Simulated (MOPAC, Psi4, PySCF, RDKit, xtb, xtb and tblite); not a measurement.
Two geometries of C9H16SSi, SMILES CC(C)(C)C[SiH2]c1cccs1, relaxed at GFN2-xTB with one dihedral held; other torsions can differ between them too.

Structure A

```
27

C     -2.4113    -1.2637    -0.4522
C     -1.9296     0.1739    -0.2617
C     -2.5497     1.0531    -1.3551
C     -2.3879     0.6880     1.1026
C     -0.4032     0.2524    -0.3812
Si     0.6256    -0.7939     0.8263
C      2.4277    -0.4266     0.4603
C      3.0008     0.3999    -0.4605
C      4.4118     0.4030    -0.4286
C      4.9065    -0.4279     0.5236
S      3.6550    -1.2235     1.3918
H     -2.0366    -1.6724    -1.3880
H     -2.0662    -1.8955     0.3617
H     -3.4987    -1.2991    -0.4746
H     -3.6360     1.0306    -1.2961
H     -2.2248     2.0861    -1.2475
H     -2.2555     0.7029    -2.3425
H     -2.0124     1.6936     1.2791
H     -2.0278     0.0417     1.8982
H     -3.4747     0.7159     1.1512
H     -0.1276    -0.0339    -1.3997
H     -0.1084     1.2991    -0.2704
H      0.3792    -0.4529     2.2342
H      0.4195    -2.2369     0.6398
H      2.4253     0.9943    -1.1480
H      5.0263     0.9956    -1.0833
H      5.9303    -0.6254     0.7729
```

Structure B

```
27

C     -0.2288     2.2765     1.0665
C     -0.2775     1.8072    -0.3871
C     -1.4689     2.4740    -1.0858
C      1.0061     2.2221    -1.1069
C     -0.4584     0.2835    -0.4600
Si     0.6489    -0.8445     0.6082
C      2.4879    -0.4750     0.5045
C      3.4114    -0.9970    -0.3527
C      4.7200    -0.5064    -0.1563
C      4.7861     0.3931     0.8578
S      3.2522     0.6507     1.5852
H     -1.1017     1.9219     1.6104
H      0.6632     1.9026     1.5636
H     -0.2136     3.3636     1.1137
H     -1.3487     3.5554    -1.0980
H     -1.5533     2.1291    -2.1144
H     -2.3978     2.2403    -0.5693
H      0.9690     1.9303    -2.1547
H      1.8752     1.7543    -0.6544
H      1.1361     3.3013    -1.0581
H     -1.4880     0.0476    -0.1793
H     -0.3585    -0.0205    -1.5049
H      0.2660    -0.7670     2.0228
H      0.4838    -2.2217     0.1213
H      3.1555    -1.7193    -1.1077
H      5.5699    -0.8097    -0.7419
H      5.6403     0.9243     1.2285
```

### Question
Which is lower in energy at the level PBE0-D3(BJ)/def2-SVP // GFN2-xTB run with Psi4, and by how much?

### Answer
B is lower, by 1.38 kcal/mol (dihedral C5–Si6–C7–S11: 180° in A, 90° in B).

E(B) − E(A) in kcal/mol at the other levels, on the same two geometries: GFN2-xTB (xtb and tblite) 0.28; MMFF94 // GFN2-xTB (RDKit) 4.84; PBE0/def2-SVP // GFN2-xTB (Psi4) -0.15; PBE/def2-SVP // GFN2-xTB (Psi4) -0.18; PBE-D3(BJ)/def2-SVP // GFN2-xTB (Psi4) -1.39; UFF // GFN2-xTB (RDKit) 0.79; PM3, restricted, heats of formation // GFN2-xTB (MOPAC) 1.77; PM6, restricted, heats of formation // GFN2-xTB (MOPAC) 0.31; GFN1-xTB // GFN2-xTB (xtb) -0.62; restricted B3LYP/6-31G*, spherical d, density fitting // GFN2-xTB (PySCF) 0.88; restricted Hartree-Fock/3-21G, density fitting // GFN2-xTB (PySCF) 0.38.
